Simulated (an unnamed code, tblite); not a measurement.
Species of one formula, C$_{2}$H$_{4}$CuNS (singlet), each relaxed with PBE0-D4/def2-SVP in the unnamed code.

The xTB rows come from tblite. Correlated methods freeze 17 core orbitals.

A: At MP2/def2-TZVP the test of the restricted singlet for broken spin symmetry was undecided. B: At CCSD(T)/def2-SVP, MP2/def2-TZVP the test of the restricted singlet for broken spin symmetry was undecided.

Other spin states weren't relaxed.

A:

```xyz
9

C     0.2061    0.2163   -0.1108
C    -0.8186   -2.1153    0.2462
Cu    0.9528    1.8742   -0.3768
N    -0.2615   -0.8395    0.0527
S     1.8714    3.7886   -0.7234
H    -0.1896   -2.8749   -0.2402
H    -1.8280   -2.1551   -0.1886
H    -0.8822   -2.3388    1.3212
H     0.9495    4.4445    0.0198
```

B:

```xyz
9

C     0.8042   -0.0436    0.3109
C     2.0928   -0.2460    0.9370
Cu   -1.8626    0.4252   -1.0160
N    -0.2242    0.1206   -0.1903
S    -3.7292    0.8203   -1.9924
H     2.7897    0.5429    0.6185
H     2.5044   -1.2239    0.6473
H     1.9901   -0.2102    2.0313
H    -4.3651   -0.1853   -1.3463
```

Task: Estimate which lies lowest at each level, and how far above it the others are (eV).

Result: 
| level | A | B |
| --- | --- | --- |
| GFN1-xTB | 0.97 | 0.00 |
| GFN2-xTB | 0.47 | 0.00 |
| HF/STO-3G | 0.00 | 2.79 |
| HF/def2-SVP | 0.75 | 0.00 |
| HF/def2-TZVP | 0.77 | 0.00 |
| PBE-D4/def2-SVP | 0.48 | 0.00 |
| PBE-D4/def2-TZVP | 0.55 | 0.00 |
| r2SCAN-D4/def2-TZVP | 0.56 | 0.00 |
| B97M-V/def2-TZVP | 0.64 | 0.00 |
| r2SCANh-D4/def2-TZVP | 0.58 | 0.00 |
| PBE0-D4/def2-SVP | 0.55 | 0.00 |
| PBE0-D4/def2-TZVP | 0.59 | 0.00 |
| MP2/def2-SVP | 0.64 | 0.00 |
| MP2/def2-TZVP | 0.60 | 0.00 |
| CCSD/def2-SVP | 0.69 | 0.00 |
| CCSD(T)/def2-SVP | 0.62 | 0.00 |
Point groups (tolerance 0.1 Å): A not assigned, B not assigned.

Run times (inputs of 9 atoms), wall time on AMD EPYC 9R45: PBE0-D4/def2-SVP single point in the unnamed code (2 runs), 0.9 s each on 2 threads; r2SCAN-D4/def2-TZVP single point in the unnamed code (2 runs), 2.2 s each on 2 threads; B97M-V/def2-TZVP single point in the unnamed code (2 runs), 4.3 to 4.4 s each on 2 threads. The times give a sense of scale, and aren't a controlled comparison. The hosts were shared with other jobs. The unnamed code was a development build.
